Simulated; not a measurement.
Compare A (`F/C([SeH])=C1/CO1`) with its isomer B (`FC1OCC1=[Se]`).

Calculated with an electronic-structure code (gas phase, PBE0-D4/def2-TZVP geometries, no zero-point term in ΔE). CCSD(T)/CBS adds triple-zeta CCSD(T) − MP2 to the extrapolated MP2 energy (def2 sets, frozen cores). Functionals use def2-TZVPP. B3LYP here is the variant with VWN-RPA as its local correlation; programs differ in this. For Se outer-core shells are correlated without core-valence functions, which leaves a few kJ/mol of doubt a bond. Scalar relativity is left out up to krypton. Each species was taken in one conformer, which may not be the lowest.

(1) Which is lower in electronic energy at CCSD(T)/CBS, and by how much? (An estimate is asked.)

(2) Give E(B) − E(A) in kcal/mol with B3LYP, CCSD(T)/def2-TZVPP, B3LYP-D4, CCSD/def2-TZVPP, PBE0-D4, r2SCAN-D4, PBE-D4. (Estimate.)

Largest T1 diagnostic: 0.015.

Answers

(1) The program gave: B, by 21.2 kcal/mol.

(2) Computed: B3LYP -16.7, CCSD(T)/def2-TZVPP -21.0, B3LYP-D4 -17.2, CCSD/def2-TZVPP -20.7, PBE0-D4 -17.2, r2SCAN-D4 -16.2, PBE-D4 -15.2. None reverses the order clearly.

From PBE to PBE0 (25 % exact exchange), in def2-TZVPP and without D4, E(B) − E(A) moves by −2.1 kcal/mol.

Wall times of runs on species here (9 atoms): PBE-D4/def2-TZVPP single point (2 runs), 2.5 to 2.6 s each; CCSD(T)/def2-TZVPP single point (2 runs), 3.8 to 4.3 min each. They ran on 4 threads of AMD EPYC 7B13 or Arm Neoverse V2. The hosts were shared, and the program was a development build.
